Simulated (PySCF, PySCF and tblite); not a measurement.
A run on one conformer of C₉H₁₂Br₃F₃, numbered as in [CH2:1]=[CH:2][CH2:3][C@H:4]([Br:5])[CH2:6][C@@H:7]([Br:8])[CH2:9][C@H:10]([Br:11])[C:12]([F:13])([F:14])[F:15], from an ensemble study. The sound level was wB97X-D/6-31G* on GFN2-xTB geometries.

Input:

```
{"job": {"xc": "wB97X-D", "basis": "6-31G*", "scf": {"max_cycle": 95}, "kind": "nmr", "pop": false}, "charge": 0, "multiplicity": 1}
C      4.427010     0.140172    -1.152503
C      3.863636    -0.618385    -0.050895
C      2.940328    -1.971945    -0.232811
C      1.446106    -1.771847     0.502537
Br     0.361336    -3.661864     0.448835
C      0.528475    -0.588324    -0.246498
C     -0.876337    -0.208620     0.580503
Br    -0.360708     0.705624     2.486907
C     -1.842698     0.847625    -0.287647
C     -3.303607     1.175675     0.466091
Br    -4.539251    -0.582708     0.594639
C     -4.161511     2.332974    -0.387019
F     -3.406971     3.603189    -0.442497
F     -5.458524     2.638285     0.223081
F     -4.411694     1.934985    -1.780179
H      5.096338     1.100032    -0.973295
H      4.254862    -0.176105    -2.282354
H      4.054214    -0.282125     1.075214
H      3.504154    -2.902346     0.281372
H      2.792305    -2.222185    -1.398523
H      1.587690    -1.528196     1.671005
H      1.211232     0.396717    -0.360769
H      0.231349    -0.961770    -1.351141
H     -1.487419    -1.205629     0.862246
H     -1.259094     1.888717    -0.451221
H     -2.061365     0.366779    -1.369621
H     -3.151742     1.580341     1.589372
```

Command: OMP_NUM_THREADS=1 python ens_run.py task.json out

Output:

```
final grid: 239376 points
cycle   1  E = -8370.5851559686  dE = -3.491e+00  |g| = 1.283e+00  |ddm| = 4.375e+00
cycle   2  E = -8370.2431850257  dE =  3.420e-01  |g| = 1.999e+00  |ddm| = 2.412e+00
cycle   3  E = -8370.9983746355  dE = -7.552e-01  |g| = 9.400e-02  |ddm| = 1.305e+00
cycle   4  E = -8371.0002272711  dE = -1.853e-03  |g| = 6.575e-02  |ddm| = 1.796e-01
cycle   5  E = -8371.0013882470  dE = -1.161e-03  |g| = 1.860e-02  |ddm| = 7.692e-02
cycle   6  E = -8371.0014927058  dE = -1.045e-04  |g| = 3.759e-03  |ddm| = 2.585e-02
cycle   7  E = -8371.0014990806  dE = -6.375e-06  |g| = 2.183e-03  |ddm| = 9.793e-03
cycle   8  E = -8371.0015005038  dE = -1.423e-06  |g| = 6.310e-04  |ddm| = 2.992e-03
cycle   9  E = -8371.0015006290  dE = -1.252e-07  |g| = 2.227e-04  |ddm| = 9.962e-04
cycle  10  E = -8371.0015006462  dE = -1.727e-08  |g| = 6.815e-05  |ddm| = 3.671e-04
cycle  11  E = -8371.0015006477  dE = -1.450e-09  |g| = 3.318e-05  |ddm| = 1.139e-04
cycle  12  E = -8371.0015006480  dE = -3.092e-10  |g| = 1.224e-05  |ddm| = 4.159e-05
converged SCF energy = -8371.0015006480

GIAO shielding tensors (ppm)
atom      isotropic    diamagn.    paramagn.     s11        s22        s33       span
  0 C       51.442     255.341    -203.899    -64.555     70.681    148.200    212.755
  1 C       36.682     254.088    -217.406    -80.426     49.914    140.557    220.983
  2 C      123.073     243.544    -120.472     96.498    122.330    150.391     53.893
  3 C       89.111     248.313    -159.203     42.757     89.397    135.178     92.421
  4 Br    1901.323    3122.545   -1221.223   1263.512   1414.457   3025.999   1762.487
  5 C      120.120     253.619    -133.499    106.936    117.577    135.847     28.912
  6 C       88.687     249.391    -160.704     43.515     89.669    132.879     89.364
  7 Br    1963.685    3125.316   -1161.631   1350.265   1529.036   3011.754   1661.489
  8 C      123.259     254.202    -130.943    111.981    121.577    136.217     24.236
  9 C       93.868     249.767    -155.899     61.156    102.942    117.504     56.348
 10 Br    1765.262    3120.714   -1355.452   1060.247   1206.603   3028.935   1968.688
 11 C       29.995     252.036    -222.041     26.625     28.512     34.847      8.222
 12 F      185.321     473.216    -287.895     54.574    144.179    357.209    302.635
 13 F      179.969     461.988    -282.019     54.454    131.827    353.627    299.173
 14 F      188.287     471.732    -283.445     61.185    146.754    356.921    295.736
 15 H       24.489      25.683      -1.194     21.283     24.055     28.129      6.846
 16 H       24.512      28.787      -4.275     20.510     24.211     28.816      8.307
 17 H       23.934      27.471      -3.537     20.960     23.496     27.347      6.387
 18 H       26.498      24.159       2.340     22.242     26.860     30.392      8.150
 19 H       26.677      28.669      -1.992     23.576     26.212     30.243      6.667
 20 H       24.689      30.054      -5.365     21.139     25.196     27.733      6.593
 21 H       26.755      35.861      -9.106     22.102     27.566     30.595      8.493
 22 H       27.329      33.933      -6.604     23.722     28.550     29.717      5.995
 23 H       24.409      30.580      -6.171     18.584     26.266     28.377      9.793
 24 H       26.725      33.795      -7.070     22.263     28.592     29.321      7.058
 25 H       26.982      33.030      -6.047     22.585     28.638     29.723      7.139
 26 H       24.608      27.639      -3.030     20.965     25.169     27.691      6.725
```

What is wrong with this calculation, and what did it do to the result?

The setting at fault: coordinates scaled (wrong unit or factor). The calculation finished and met its thresholds. Shieldings averaged over the conformers (ppm), as run and sound:
```
      atoms  as run   sound
         C1    51.6    82.0
         C2    37.0    67.5
         C3   123.6   151.9
         C4    88.0   135.7
        Br5  1932.9  2277.6
         C6   119.4   147.9
         C7    88.4   136.1
        Br8  1963.0  2305.9
         C9   123.3   153.4
        C10    93.8   138.3
       Br11  1765.6  2294.6
        C12    30.0    70.4
F13/F14/F15   184.5   285.4
        H1b    24.5    27.2
        H1a    24.5    27.2
         H2    23.7    26.2
        H3a    26.8    29.8
        H3b    26.6    29.8
         H4    24.7    28.0
        H6a    27.0    30.3
        H6b    27.2    30.5
         H7    24.4    27.7
        H9a    26.7    30.1
        H9b    27.0    30.4
```

Cost: 3 timed runs behind this (inputs of 27 atoms) needed 3.9 to 33 min of wall time each, on one thread of Arm Neoverse V2. For example: wB97X-D/6-31G* NMR shielding in PySCF, 3.9 min. The hosts were shared, so the times are rough.
